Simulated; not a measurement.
A trace of molecular dynamics of CH8O2Si (12 atoms, charge 0, multiplicity 1).

Computed with an electronic-structure code, RKS PBE-D4/def2-SVP.

```json
{"ensemble": "NVE (velocity Verlet)", "starting velocities drawn for": "300 K", "seed": "4297"}
```

```
time (fs)  T (K)  potential energy less start (eV)  conserved less start (meV/atom)
      0.0    300                             0.000                             0.00
      4.0     88                             0.277                             0.19
      8.0    210                             0.118                             0.12
     12.0    401                            -0.129                             0.15
     16.0    660                            -0.463                             0.12
     20.0    942                            -0.827                             0.17
     24.0   1272                            -1.256                            -0.01
     28.0   1259                            -1.238                             0.07
     32.0   1129                            -1.072                             0.04
     36.0   1155                            -1.103                             0.13
     40.0   1342                            -1.348                            -0.03
     44.0   1334                            -1.336                             0.09
     48.0   1251                            -1.228                             0.07
     52.0   1166                            -1.118                             0.15
     56.0   1204                            -1.167                             0.06
     60.0   1161                            -1.111                             0.15
     64.0   1061                            -0.982                             0.15
     68.0    981                            -0.878                             0.16
     72.0    983                            -0.880                             0.17
     76.0   1089                            -1.018                             0.17
     80.0   1214                            -1.179                             0.19
     84.0   1216                            -1.183                             0.16
     88.0   1150                            -1.095                             0.23
     92.0   1134                            -1.076                             0.20
     96.0   1191                            -1.148                             0.24
    100.0   1299                            -1.289                             0.16
```

Task: Can this run be trusted? Judge the integration.

Result: The conserved energy stayed within 0.26 meV per atom of its start (net change 0.16 meV per atom), so the integration is sound. The kinetic energy rose, since the run started high on the potential surface and went downhill. It ends in pieces (CH6O2Si + H2), so much of that is their flight and rotation, not heat. A run of 0.1 ps of so small a system gives no equilibrium averages. The orbitals stay closed-shell, which can raise the energy where a bond breaks towards radicals; this wasn't checked here. The time step was 0.5 fs.

Time of the run: 5.4 min on 2 threads of AMD EPYC 7R13 Processor (Zen 3), with other jobs on the host, peak memory 0.16 GiB.
